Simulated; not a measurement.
ClHg, charge +1, singlet, at a GFN2-xTB geometry (such geometries of metal compounds can be far from the true shape) (core potentials on Hg).

Input for the program:
Input:
```yaml
crystal:
  periodic: [false, false, false]
  atoms:
    - {symbol: Hg, position_ang: [-0.00000000, -0.00000000, -0.38734488]}
    - {symbol: Cl, position_ang: [0.00000000, 0.00000000, 1.82279944]}
basis:
  gaussian:
    orbitals: def2-TZVP
hamiltonian:
  xc: blyp
total_charge: 1
```

What does this run give for the total energy, number of basis functions?


```json
{
  "total_energy": "-613.345247 Ha",
  "number_of_basis_functions": "80"
}
```
